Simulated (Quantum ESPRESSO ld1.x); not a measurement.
U16+, 76 electrons, occupied as [Xe] 4f14 5d6 6s2 (not the ground configuration). Calculated with ld1.x of Quantum ESPRESSO 7.5: Dirac Kohn-Sham, BLYP, spin-unpolarised, spherical densities, point nucleus; open shells fill j = l - 1/2 first.

Unscreened Slater integrals over Kohn-Sham orbitals (hartree). Large and small components are both included.

| integral | value |
|---|---|
| F0(6s1/2,6s1/2) | 0.73757 |
| F0(6s1/2,5d5/2) | 0.84431 |
| G2(6s1/2,5d5/2) | 0.15243 |
| F0(6s1/2,5d3/2) | 0.84934 |
| G2(6s1/2,5d3/2) | 0.14043 |
| F0(6s1/2,5p3/2) | 0.86434 |
| G1(6s1/2,5p3/2) | 0.097148 |
| F0(6s1/2,5p1/2) | 0.88132 |
| G1(6s1/2,5p1/2) | 0.080963 |
| F0(5d5/2,5d5/2) | 1.0899 |
| F2(5d5/2,5d5/2) | 0.58184 |
| F4(5d5/2,5d5/2) | 0.40046 |
| F0(5d5/2,5d3/2) | 1.1031 |
| F2(5d5/2,5d3/2) | 0.58804 |
| G2(5d5/2,5d3/2) | 0.58622 |
| G4(5d5/2,5d3/2) | 0.40352 |
| F0(5d5/2,5p3/2) | 1.1427 |
| F2(5d5/2,5p3/2) | 0.60657 |
| G1(5d5/2,5p3/2) | 0.76449 |
| G3(5d5/2,5p3/2) | 0.48614 |
| F0(5d5/2,5p1/2) | 1.1858 |
| G3(5d5/2,5p1/2) | 0.45214 |
| F0(5d3/2,5d3/2) | 1.1170 |
| F2(5d3/2,5d3/2) | 0.59564 |
| F0(5d3/2,5p3/2) | 1.1587 |
| F2(5d3/2,5p3/2) | 0.61791 |
| G1(5d3/2,5p3/2) | 0.78375 |
| G3(5d3/2,5p3/2) | 0.49891 |
| F0(5d3/2,5p1/2) | 1.2047 |
| G1(5d3/2,5p1/2) | 0.75029 |
| F0(5p3/2,5p3/2) | 1.2069 |
| F2(5p3/2,5p3/2) | 0.65250 |
| F0(5p3/2,5p1/2) | 1.2610 |
| G2(5p3/2,5p1/2) | 0.64516 |
| F0(5p1/2,5p1/2) | 1.3278 |

The run behind this took 0.73 s (wall time) on one thread (processor not recorded).
